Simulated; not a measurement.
`COB[SiH2][SiH3]` and `[SiH3][SiH2]BCl` differ in one atom or group.

PBE0-D4/def2-TZVP geometries, multiplicity 1. Each molecule was computed in one conformer, which needn't be the lowest.

```csv
property,`COB[SiH2][SiH3]`
HOMO energy (PBE0/def2-TZVPP) / eV,-7.56
HOMO–LUMO gap (B3LYP/def2-TZVPP) / eV,6.01
LUMO energy (ωB97M-V/def2-TZVPP) / eV,0.69
HOMO energy (B3LYP/def2-TZVPP) / eV,-7.36
size of the dipole moment (B3LYP/def2-TZVPP) / D,2.38
size of the dipole moment (PBE/def2-TZVPP) / D,2.38
```

(1) Give the same properties after the change, and the shifts. (Estimate.)

Answers

(1) Computed: 
```json
{"property": "HOMO energy (PBE0/def2-TZVPP) / eV", "`[SiH3][SiH2]BCl`": "-7.80", "shift": "-0.24"}
{"property": "HOMO–LUMO gap (B3LYP/def2-TZVPP) / eV", "`[SiH3][SiH2]BCl`": "5.10", "shift": "-0.91"}
{"property": "LUMO energy (ωB97M-V/def2-TZVPP) / eV", "`[SiH3][SiH2]BCl`": "-0.38", "shift": "-1.07"}
{"property": "HOMO energy (B3LYP/def2-TZVPP) / eV", "`[SiH3][SiH2]BCl`": "-7.59", "shift": "-0.23"}
{"property": "size of the dipole moment (B3LYP/def2-TZVPP) / D", "`[SiH3][SiH2]BCl`": "0.48", "shift": "-1.90"}
{"property": "size of the dipole moment (PBE/def2-TZVPP) / D", "`[SiH3][SiH2]BCl`": "0.36", "shift": "-2.02"}
```

With PBE0 the HOMO falls by 0.24 eV and the LUMO falls by 1.16 eV, so the gap narrows by about 0.92 eV. PBE moves the HOMO by -0.22 eV and ωB97M-V by -0.25 eV. Dipoles are sizes alone; their direction can turn.

B3LYP here is the variant with VWN-RPA as its local correlation; programs differ in this.

Positive LUMOs are unbound, so they and the gaps depend on the basis.

Wall times of runs on species here (10 to 14 atoms): PBE0-D4/def2-TZVPP single point (2 runs), 4.1 to 6.5 s each on 2 to 4 threads; B97M-V/def2-TZVPP single point, 17 s on 2 threads; wB97M-V/def2-TZVPP single point (2 runs), 16 to 20 s each on 2 to 4 threads; PBE0-D4/def2-TZVP relaxation (2 runs), 29 to 33 s each on 2 to 4 threads; PBE0-D4/def2-TZVP vibrational analysis, 3.2 min on 2 threads. The processor was Arm Neoverse V2. The hosts were shared with other jobs. The program was a development build.
